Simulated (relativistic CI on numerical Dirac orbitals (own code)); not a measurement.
**U3+: 6s photoemission**

Computed with this model: Dirac-Coulomb-Breit CI, separate exchange-only KLI orbitals for each configuration, a model potential for QED, valence Slater integrals scaled by 0.9, multiplet model of photoemission in the sudden approximation; configurations [Rn] 5f3 → [Xe] 4f14 5d10 5f3 6s 6p6; 300 K; Lorentzian 2 eV and Gaussian 0.6 eV FWHM. Energies are those of the free ion, without screening or charge transfer. The energies are binding energies and can lie tens of eV above those of solids. Without intra-shell correlation the exchange splitting of an s hole comes out too large, often by half or more. S is read from ⟨S²⟩ = S(S + 1).

free ion: ground-state S = 1.41, centroid 78.64 eV. Peaks (eV, height): 77.8 (100), 80.4 (54).

Strongest unbroadened transitions for free ion:

| Energy (eV) | Relative strength |
| --- | --- |
| 77.59 | 100.0 |
| 77.90 | 50.8 |
| 79.57 | 0.1 |
| 79.62 | 5.9 |
| 79.88 | 0.5 |
| 80.06 | 9.6 |
| 80.21 | 0.4 |
| 80.49 | 18.3 |
| 80.86 | 38.4 |
| 80.98 | 0.0 |
| 81.30 | 0.0 |
| 82.10 | 0.0 |
| 82.17 | 0.5 |
| 82.64 | 0.0 |
